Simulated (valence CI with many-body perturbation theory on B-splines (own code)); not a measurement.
The numbers below are computed, except where a source is named.
## Ladder of approximations for Fl XLIX

Method: relativistic CI+MBPT: six valence electrons over a frozen Dirac-Fock core [Kr] 4d10 4f14, radial functions for each j: 9 s, 9 p, 8 d, 6 f, 3 g, 1 h, with the one-electron correlation potential Σ1 (screened to all orders), the two-electron term Σ2, the three-electron term Σ3, Breit, model QED; selected single and double excitations, second order for the rest, scaled by the run's own slope (own B-spline code, finite nucleus).

No measured spectrum was set against this ion. As an estimate, large intervals hold to a few tenths of a per cent, small ones and those within an open d or f shell to about a per cent. The list stops below the first excitations out of the core. The start configuration was taken from a lighter ion of the sequence.

Each rung adds one term. CI alone is the Dirac-Coulomb CI over the frozen core; QED comes last and gives the full result, which names the levels. Energies are above (5s^2 5p1/2^2 5p3/2^2) J=2 on the same rung, in eV.

Levels are named by their leading jj configuration (3d3/2^4 stands for four electrons in 3d with j = 3/2), which in mixed levels can hold well under half, so a name can repeat and another be missing.

```
                         Level  CI alone    + Σ1    + Σ2    + Σ3  + Breit    Full
    (5s^2 5p1/2^2 5p3/2^2) J=0      8.29    8.29    8.06    8.02     8.06    8.06
(5s^2 5p1/2^2 5p3/2 5d3/2) J=2    175.48  175.62  175.68  175.71   175.51  174.91
(5s^2 5p1/2^2 5p3/2 5d3/2) J=0    177.90  178.04  178.01  178.04   177.90  177.30
(5s^2 5p1/2^2 5p3/2 5d3/2) J=1    179.19  179.32  179.16  179.20   179.01  178.40
(5s^2 5p1/2^2 5p3/2 5d3/2) J=3    179.32  179.45  179.47  179.48   179.25  178.64
(5s^2 5p1/2^2 5p3/2 5d5/2) J=4    225.76  226.11  226.29  226.32   225.47  224.96
(5s^2 5p1/2^2 5p3/2 5d5/2) J=2    230.61  230.97  230.64  230.69   229.85  229.34
(5s^2 5p1/2^2 5p3/2 5d5/2) J=3    240.39  240.75  239.58  239.62   238.77  238.25
(5s^2 5p1/2^2 5p3/2 5d5/2) J=1    243.44  243.80  242.91  242.90   242.10  241.59
      (5s^2 5p1/2 5p3/2^3) J=1    299.54  300.79  301.99  302.06   298.84  298.84
      (5s^2 5p1/2 5p3/2^3) J=2    303.18  304.43  305.56  305.60   302.34  302.34
    (5s^2 5p1/2^2 5d3/2^2) J=2    353.96  354.22  354.23  354.28   353.89  352.68
    (5s^2 5p1/2^2 5d3/2^2) J=0    362.21  362.49  362.23  362.24   361.90  360.69
```

(1) How does the ionisation energy move along the ladder, and which term matters most?

## Answers

(1) CI alone 2076.7, + Σ1 2079.1, + Σ2 2080.7, + Σ3 2080.3, + Breit 2078.4, + QED 2078.0 eV. The largest step is Σ1, 2.3 eV.

Cost: the calculation behind this took 8.3 min of wall time on one thread of Intel Xeon at 2.3 GHz. The host was shared, so the time is rough.
